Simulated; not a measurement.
Rb XXI, configuration [Ne] 3s1.5 3p5 4s0.5 (fractional occupations, a model configuration). Method: Dirac Kohn-Sham, PBE, spin-unpolarised, spherical densities, finite nucleus; open shells are shared between the two j in proportion to 2j + 1; Fermi nuclear charge, rms radius 4.2036 fm; computed with a radial shooting solver on a logarithmic mesh with Libxc functionals.

Unscreened Slater integrals over Kohn-Sham orbitals (hartree). Large and small components are both included.

\begin{tabular}{lr}
integral & value \\ \hline
F0(4s1/2,4s1/2) & 1.0122 \\
F0(4s1/2,3p3/2) & 1.2456 \\
G1(4s1/2,3p3/2) & 0.12782 \\
F0(4s1/2,3p1/2) & 1.2493 \\
G1(4s1/2,3p1/2) & 0.12831 \\
F0(4s1/2,3s1/2) & 1.2412 \\
G0(4s1/2,3s1/2) & 0.097270 \\
F0(3p3/2,3p3/2) & 2.0305 \\
F2(3p3/2,3p3/2) & 1.0258 \\
F0(3p3/2,3p1/2) & 2.0456 \\
G2(3p3/2,3p1/2) & 1.0302 \\
F0(3p3/2,3s1/2) & 2.0109 \\
G1(3p3/2,3s1/2) & 1.3154 \\
F0(3p1/2,3p1/2) & 2.0611 \\
F0(3p1/2,3s1/2) & 2.0252 \\
G1(3p1/2,3s1/2) & 1.3147 \\
F0(3s1/2,3s1/2) & 1.9960 \\
\end{tabular}

The run behind this took 0.09 s (wall time) on one thread (processor not recorded).
